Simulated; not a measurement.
Reactions of BF3H2Si (`B[Si](F)(F)F`).

Computed with an electronic-structure code on PBE0-D4/def2-TZVP structures; ΔE is electronic, products minus reactants. CBS: MP2 limit from def2 TZ/QZ plus the TZ coupled-cluster correction, frozen cores. This one scheme is used for every species. Functionals use def2-TZVPP. B3LYP here is the variant with VWN-RPA as its local correlation; programs differ in this. def2 core potentials past Kr. For I, Se outer-core shells are correlated without core-valence functions, which leaves a few kJ/mol of doubt a bond. Scalar relativity is left out up to krypton. Each species was taken in one conformer, which may not be the lowest. Close contacts that the SMILES don't draw, and that count in the energies: I···B 2.50 Å in `BCI`.

```
                                                                              reaction  B3LYP-D4 (kJ/mol)  CCSD(T)/CBS(def2) (kJ/mol)
                                            `B[Si](F)(F)F` + HI → `F[Si](F)(F)I` + BH₃                -85                         -91
                         `B[Si](F)(F)F` + `N[SiH](O)O` → `O[SiH](O)N[Si](F)(F)F` + BH₃               -108                        -108
                                          `B[Si](F)(F)F` + `CI` → `BCI` + `F[SiH](F)F`                -53                         -62
                  `B[Si](F)(F)F` + `C[SiH2][SiH2]S` → `BS[SiH2][SiH2]C` + `F[SiH](F)F`               -121                        -123
                     `B[Si](F)(F)F` + `F[Si](F)(F)S` → `F[Si](F)(F)S[Si](F)(F)F` + BH₃                -72                         -71
                                       `B[Si](F)(F)F` + CH₃NH₂ → `CN[Si](F)(F)F` + BH₃                -96                         -97
`B[Si](F)(F)F` + `[CH3][AlH][AlH][F]` → `[BH2][AlH][AlH][CH3]` + silicon tetrafluoride                 51                          44
                                            `B[Si](F)(F)F` + H₂O → `BO` + `F[SiH](F)F`               -173                        -168
                                        `B[Si](F)(F)F` + CH₃OH → `CO[Si](F)(F)F` + BH₃               -135                        -137
                   `B[Si](F)(F)F` + `S[SiH2]C[SeH]` → `F[Si](F)(F)[SeH]` + `BC[SiH2]S`               -148                        -149
```

Largest T1 diagnostic: 0.014, for `BO`.

Wall-clock times of runs on species here (2 to 14 atoms): PBE0-D4/def2-TZVPP single point (25 runs), 0.2 to 7.5 s each on 2 to 4 threads, plus one NVIDIA H100 GPU for 2 of the runs; B3LYP-D4/def2-TZVPP single point (25 runs), 0.25 to 11 s each on 2 to 4 threads, plus one NVIDIA H100 GPU for 2 of the runs; CCSD(T)/def2-TZVPP single point (25 runs), 0.3 s to 8.4 min each on 2 to 4 threads, plus one NVIDIA H100 GPU for 3 of the runs; PBE0-D4/def2-TZVP vibrational analysis (23 runs), 0.8 s to 4.2 min each on 2 to 4 threads, plus one NVIDIA H100 GPU for 2 of the runs. They ran on various AMD EPYC, Arm Neoverse and Intel Xeon processors (where recorded). Some hosts and some GPUs were shared, and the program was a development build.
